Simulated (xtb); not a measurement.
Someone meant to run GFN2-xTB in xtb on C6H7, charge +1, singlet, geometry from GFN2-xTB (a state made from the parent by changing its charge).

Input for xtb:
```
$ xtb mol.xyz --gfn 2 --chrg 1 --uhf 0 --json

# file mol.xyz
13

C    -0.01515903   -1.21919119   -0.24620081
C     1.22176268   -0.94216196   -0.24474904
C     1.29338382    0.57718316   -0.19479890
C     0.24647538    1.28980862    0.18217952
Cc    -1.07919537    0.70105320    0.52124576
C    -1.31864262   -0.71740437   -0.14373502
H     2.13142724   -1.50738160   -0.28876970
H     2.26012098    0.96916819   -0.46559405
H     0.34344149    2.35908445    0.32018135
H    -1.89358271    1.33284049    0.16184182
H    -1.16426677    0.65055858    1.61181948
H    -1.81210227   -0.65192459   -1.11806823
H    -1.95678691   -1.28807024    0.53494007
```

The log (banner, timings and long lists left out):

```
########################################################################
[ERROR] Program stopped due to fatal error
-2- reading geometry input 'mol.xyz' failed
-1- Error: Cannot map symbol to atomic number
 --> mol.xyz:7:1-2
  |
7 | Cc    -1.07919537    0.70105320    0.52124576
  | ^^ unknown element
  |
########################################################################
```

**Question.** What went wrong, and how is it mended?

**Answer.** The element symbol of atom 5 was typed as Cc. The program stops before any SCF cycle: `-1- Error: Cannot map symbol to atomic number`. Mend: type C.
```diff
-Cc    -1.07919537    0.70105320    0.52124576
+C     -1.07919537     0.70105320     0.52124576
```
The mended run converges to -15.85192 Eh.
